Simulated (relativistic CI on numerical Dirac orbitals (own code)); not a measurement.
**Line list: Electric-dipole lines, Ra18+**

Method of calculation: Dirac-Coulomb-Breit CI, orbitals from a KLI potential per configuration, a model potential for QED, unscaled Slater integrals (own radial code, finite nucleus).

Configurations in the expansion (outside the closed core [Kr] 4d10 4f14): 5s²5p⁶5d², 5s²5p⁶5d5f, 5s²5p⁵5d³, 5s²5p⁶5d6s, 5s²5p⁶5f², 5s²5p⁶5d5g, 5s5p⁶5d³, 5s²5p⁶5d6p, 5s²5p⁵5d²5f, 5s²5p⁶6s², 5s²5p⁶5f6s, 5s²5p⁶6s6p, 5s²5p⁶5d6d, 5s²5p⁶5f6p, 5s²5p⁶5g². Double excitations out of closed p, d and f shells are left out; levels of such configurations are missing from the list, as are those of other unlisted configurations, and high levels can miss mixing partners. These lack a partner that the ground configuration has and come out too high: 5s²5p⁵5d²5f.

```csv
λ vac (Å),Lower,Upper,A (s⁻¹),gf,Branching (%)
82.265,5s²5p⁶5d² ³F2 [1],5s²5p⁵5d³ ³D°1 [135],1.40e+12,4.25e+00,61.3
82.696,5s²5p⁶5d² ³F3 [3],5s²5p⁵5d³ ³D°2 [144],6.19e+11,3.17e+00,32.5
82.787,5s²5p⁶5d² ³F3 [3],5s²5p⁵5d³ ³F°4 [142],3.70e+11,3.42e+00,17.8
82.904,5s²5p⁶5d² ³F3 [3],5s²5p⁵5d³ ³F°3 [141],3.59e+11,2.59e+00,17.4
83.347,5s²5p⁶5d² ³P2 [4],5s²5p⁵5d³ ³S°1 [145],1.01e+12,3.16e+00,67.8
84.063,5s²5p⁶5d² ³P2 [4],5s²5p⁵5d³ ³F°3 [141],7.68e+11,5.70e+00,37.3
84.210,5s²5p⁶5d² ³P1 [6],5s²5p⁵5d³ ³D°2 [144],1.20e+12,6.38e+00,63.1
84.235,5s²5p⁶5d² ¹G4 [5],5s²5p⁵5d³ ³F°4 [142],1.71e+12,1.64e+01,82.1
84.356,5s²5p⁶5d² ¹G4 [5],5s²5p⁵5d³ ³F°3 [141],8.62e+11,6.44e+00,41.9
84.643,5s²5p⁶5d² ³F3 [3],5s²5p⁵5d³ ³D°3 [137],3.42e+11,2.57e+00,30.2
84.647,5s²5p⁶5d² ³P0 [2],5s²5p⁵5d³ ³D°1 [135],8.50e+11,2.74e+00,37.3
84.662,5s²5p⁶5d² ³F4 [7],5s²5p⁵5d³ ³D°3 [152],6.39e+11,4.81e+00,89.1
84.763,5s²5p⁶5d² ³P2 [8],5s²5p⁵5d³ ¹D°2 [154],1.22e+12,6.56e+00,99.0
85.075,5s²5p⁶5d² ³P2 [8],5s²5p⁵5d³ ¹F°3 [153],1.26e+12,9.57e+00,94.0
85.434,5s²5p⁶5d² ³F4 [7],5s²5p⁵5d³ ¹G°4 [150],1.75e+12,1.72e+01,96.3
85.471,5s²5p⁶5d² ³F4 [7],5s²5p⁵5d³ ³G°5 [149],1.62e+12,1.95e+01,96.7
85.540,5s²5p⁶5d² ³F4 [7],5s²5p⁵5d³ ¹F°3 [148],6.69e+11,5.14e+00,57.1
85.560,5s²5p⁶5d² ¹S0 [9],5s²5p⁵5d³ ¹P°1 [155],1.57e+12,5.17e+00,98.1
85.580,5s²5p⁶5d² ³P2 [8],5s²5p⁵5d³ ¹P°1 [151],1.69e+12,5.55e+00,94.4
85.626,5s²5p⁶5d² ³F3 [3],5s²5p⁵5d³ ³D°2 [136],9.38e+11,5.15e+00,73.3
86.157,5s²5p⁶5d² ¹G4 [5],5s²5p⁵5d³ ³D°3 [137],5.09e+11,3.96e+00,44.9
87.744,5s²5p⁶5d² ³F2 [1],5s²5p⁵5d³ ³F°2 [114],1.39e+12,8.05e+00,90.6
90.481,5s²5p⁶5d² ³F3 [3],5s²5p⁵5d³ ³G°4 [116],6.46e+11,7.13e+00,83.9
90.976,5s²5p⁶5d² ³F3 [3],5s²5p⁵5d³ ⁵G°3 [115],5.83e+11,5.06e+00,56.3
91.158,5s²5p⁶5d² ¹G4 [5],5s²5p⁵5d³ ¹H°5 [120],9.33e+11,1.28e+01,96.0
91.747,5s²5p⁶5d² ³P2 [4],5s²5p⁵5d³ ³D°2 [117],6.54e+11,4.12e+00,57.9
92.046,5s²5p⁶5d² ³P1 [6],5s²5p⁵5d³ ³D°1 [118],8.27e+11,3.15e+00,77.7
92.374,5s²5p⁶5d² ³P2 [4],5s²5p⁵5d³ ⁵G°3 [115],4.45e+11,3.99e+00,43.0
97.114,5s²5p⁶5d² ³F2 [1],5s²5p⁶5d5f ³D°1 [97],5.67e+11,2.40e+00,33.7
98.072,5s²5p⁶5d² ³F2 [1],5s²5p⁶5d5f ³G°3 [95],1.83e+12,1.84e+01,98.9
100.45,5s²5p⁶5d² ³P0 [2],5s²5p⁶5d5f ³D°1 [97],1.09e+12,4.97e+00,65.2
101.79,5s²5p⁶5d² ³F3 [3],5s²5p⁶5d5f ³G°4 [101],7.09e+11,9.91e+00,72.6
101.81,5s²5p⁶5d² ¹G4 [5],5s²5p⁶5d5f ¹H°5 [108],4.35e+11,7.43e+00,61.2
102.30,5s²5p⁶5d² ³F3 [3],5s²5p⁶5d5f ¹F°3 [100],3.55e+11,3.90e+00,47.9
103.98,5s²5p⁶5d² ¹G4 [5],5s²5p⁶5d5f ³G°4 [101],2.48e+11,3.62e+00,25.4
104.07,5s²5p⁶5d² ³P2 [4],5s²5p⁶5d5f ¹F°3 [100],3.75e+11,4.27e+00,50.6
104.65,5s²5p⁶5d² ¹G4 [5],5s²5p⁶5d5f ³G°5 [99],4.01e+11,7.24e+00,59.2
106.95,5s²5p⁶5d² ³F2 [1],5s²5p⁶5d5f ³F°2 [81],2.29e+11,1.96e+00,86.4
107.10,5s²5p⁶5d² ³F4 [7],5s²5p⁶5d5f ¹H°5 [108],2.76e+11,5.21e+00,38.8
109.23,5s²5p⁶5d² ³F3 [3],5s²5p⁵5d³ ³D°3 [88],2.29e+11,2.87e+00,49.2
110.12,5s²5p⁶5d² ³P2 [8],5s²5p⁶5d5f ³D°3 [104],5.08e+11,6.46e+00,93.5
110.24,5s²5p⁶5d² ³F4 [7],5s²5p⁶5d5f ³G°5 [99],2.76e+11,5.54e+00,40.8
111.62,5s²5p⁶5d² ³F4 [7],5s²5p⁶5d5f ³F°4 [96],5.02e+11,8.44e+00,98.0
113.45,5s²5p⁶5d² ³F4 [7],5s²5p⁵5d³ ³D°3 [93],4.01e+11,5.41e+00,94.0
114.93,5s²5p⁶5d² ¹G4 [5],5s²5p⁶5d5f ³F°4 [85],1.92e+11,3.42e+00,63.6
```

Terms are leading LS components. Brackets give the number of a level in order of energy, since labels repeat. The list gives strong lines, with weight on those to low levels, without lines whose two gauges differ by over a factor of 2.5, among the lowest 200 of 754 levels, so that lines to higher ones, which can be the strongest, are missing. Levels whose partners in the same complex of configurations lie outside the list can be far off, and so can their lines. Rates are taken at the computed energies, electric ones in the length gauge.

At this charge energies of transitions that change n are usually good to better than 1 %, and those within a shell (Δn = 0) to a few per cent. Terms inside the open d or f shell come out 10 to 20 % too wide with unscaled integrals.

LS names give the leading component of a level, which can be under half, so a name can repeat, a term be missing and a line seem to break the LS rules.

Timing: the run behind this took 3.1 s of wall time on one thread of Intel Xeon Platinum 8488C (Sapphire Rapids). The host was shared with other jobs.
